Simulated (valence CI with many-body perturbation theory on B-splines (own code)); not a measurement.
# Level structure of Fr80+

Computed by relativistic CI+MBPT: five valence electrons over a frozen Dirac-Fock core [He], a basis of 9 s, 9 p, 8 d, 6 f, 3 g, 1 h functions for each j, with the one-electron correlation potential Σ1 (screened to all orders), the two-electron term Σ2, the three-electron term Σ3, Breit, model QED; selected single and double excitations, second order for the rest (own B-spline code, finite nucleus).

No measured spectrum was set against this ion. As an estimate, large intervals hold to a few tenths of a per cent, small ones and those within an open d or f shell to about a per cent. Among the levels kept, up to 1200 cm⁻¹ of a level comes from second order outside the variational space, and about a tenth of that is noise between levels of different J, which matters for small intervals.

Levels 46 to 76 of 76, with energies above the lowest level, (2s^2 2p1/2^2 2p3/2) J=3/2. "Leading %" is the weight of the configuration and term that name the level; weights of strongly mixed levels are sums over their largest components and can fall short. In the jj column 3d3/2^4 stands for four electrons in 3d with j = 3/2. Lifetimes count E1, E2, E3, M1 and M2 decay at the calculated energies, and are blank where another channel may lead or the interval is too uncertain; long ones can be off by a factor of two.

```tsv
No.	Configuration	Term	J	E (eV)	Leading %	Leading jj	Second component	Lifetime
46	2s2 2p2 3d	4D	1/2	16315	78	2s^2 2p1/2 2p3/2 3d3/2 (100 %)	15 % 2s2 2p2 3d 2P	1.67 fs
47	2s2 2p2 3d	2G	7/2	16323	57	2s^2 2p1/2 2p3/2 3d3/2 (100 %)	25 % 2s2 2p2 3d 2F	9.12 fs
48	2s2 2p2 3d	2D	5/2	16341	38	2s^2 2p1/2 2p3/2 3d3/2 (99 %)	31 % 2s2 2p2 3d 2F	257 as
49	2s2 2p2 3d	2D	3/2	16347	47	2s^2 2p1/2 2p3/2 3d3/2 (100 %)	18 % 2s2 2p2 3d 2P	252 as
50	2s2 2p2 3d	2P	1/2	16360	40	2s^2 2p1/2 2p3/2 3d3/2 (100 %)	30 % 2s2 2p2 3d 4P	240 as
51	2s2 2p2 3d	4D	7/2	16512	46	2s^2 2p1/2 2p3/2 3d5/2 (96 %)	37 % 2s2 2p2 3d 4F	21.5 fs
52	2s2 2p2 3d	2G	9/2	16533	66	2s^2 2p1/2 2p3/2 3d5/2 (100 %)	34 % 2s2 2p2 3d 4F	1.67 ps
53	2s2 2p2 3d	2P	3/2	16535	43	2s^2 2p1/2 2p3/2 3d5/2 (98 %)	23 % 2s2 2p2 3d 4P	468 as
54	2s2 2p2 3d	2F	5/2	16538	44	2s^2 2p1/2 2p3/2 3d5/2 (100 %)	18 % 2s2 2p2 3d 4P	371 as
55	2s2 2p2 3d	2D	5/2	16554	54	2s^2 2p1/2 2p3/2 3d5/2 (97 %)	30 % 2s2 2p2 3d 4P	242 as
56	2s2 2p2 3d	2F	7/2	16563	68	2s^2 2p1/2 2p3/2 3d5/2 (96 %)	15 % 2s2 2p2 3d 4F	221 as
57	2s2 2p2 3d	2D	3/2	16574	56	2s^2 2p1/2 2p3/2 3d5/2 (96 %)	26 % 2s2 2p2 3d 2P	326 as
58	2s2 2p2 3d	2P	1/2	16580	55	2s^2 2p1/2 2p3/2 3d5/2 (99 %)	38 % 2s2 2p2 3d 2S	310 as
59	2s 2p3 3p	4D	7/2	16588	47	2s 2p1/2^2 2p3/2 3p3/2 (93 %)	23 % 2s 2p3 3p 6P	6.30 fs
60	2s 2p3 3p	2P	3/2	16600	31	2s 2p1/2^2 2p3/2 3p3/2 (95 %)	27 % 2s 2p3 3p 4P	1.49 fs
61	2s 2p3 3p	4P	5/2	16622	37	2s 2p1/2^2 2p3/2 3p3/2 (98 %)	21 % 2s 2p3 3p 2D	1.69 fs
62	2s 2p3 3p	2P	1/2	16627	41	2s 2p1/2^2 2p3/2 3p3/2 (100 %)	22 % 2s 2p3 3p 4P	1.10 fs
63	2s 2p3 3p	2D	5/2	16705	34	2s 2p1/2^2 2p3/2 3p3/2 (99 %)	21 % 2s 2p3 3p 4P	2.01 fs
64	2s 2p3 3d	4D°	5/2	16709	30	2s 2p1/2^2 2p3/2 3d3/2 (100 %)	16 % 2s 2p3 3d 6D°	3.03 fs
65	2s 2p3 3d	4D°	3/2	16717	30	2s 2p1/2^2 2p3/2 3d3/2 (100 %)	21 % 2s 2p3 3d 6D°	1.48 fs
66	2s 2p3 3d	2F°	7/2	16719	27	2s 2p1/2^2 2p3/2 3d3/2 (99 %)	22 % 2s 2p3 3d 4F°	9.08 fs
67	2s 2p3 3d	4P°	1/2	16724	47	2s 2p1/2^2 2p3/2 3d3/2 (100 %)	24 % 2s 2p3 3d 6D°	3.19 fs
68	2s 2p3 3p	2P	3/2	16728	38	2s 2p1/2^2 2p3/2 3p3/2 (99 %)	12 % 2s 2p3 3p 4D	2.30 fs
69	2s 2p3 3p	4P	1/2	16734	37	2s 2p1/2^2 2p3/2 3p3/2 (99 %)	27 % 2s 2p3 3p 2P	8.96 fs
70	2s 2p3 3d	2D°	3/2	16821	39	2s 2p1/2^2 2p3/2 3d3/2 (98 %)	22 % 2s 2p3 3d 4F°	2.18 fs
71	2s 2p3 3d	2F°	5/2	16825	38	2s 2p1/2^2 2p3/2 3d3/2 (100 %)	21 % 2s 2p3 3d 4G°	4.19 fs
72	2s 2p3 3d	4D°	1/2	16838	45	2s 2p1/2^2 2p3/2 3d3/2 (100 %)	32 % 2s 2p3 3d 2P°	1.55 fs
73	2s 2p3 3d	4F°	9/2	16914	52	2s 2p1/2^2 2p3/2 3d5/2 (100 %)	24 % 2s 2p3 3d 6D°	1.78 ps
74	2s 2p3 3d	4D°	5/2	16944	29	2s 2p1/2^2 2p3/2 3d5/2 (100 %)	20 % 2s 2p3 3d 2D°	394 as
75	2s 2p3 3d	4D°	7/2	16950	41	2s 2p1/2^2 2p3/2 3d5/2 (99 %)	19 % 2s 2p3 3d 2F°	254 as
76	2s 2p3 3d	2D°	3/2	16962	33	2s 2p1/2^2 2p3/2 3d5/2 (98 %)	20 % 2s 2p3 3d 4D°	388 as
```

Cost: the run behind this needed 5 min (wall time) on one thread of Arm Neoverse N1. The host was shared with other jobs.
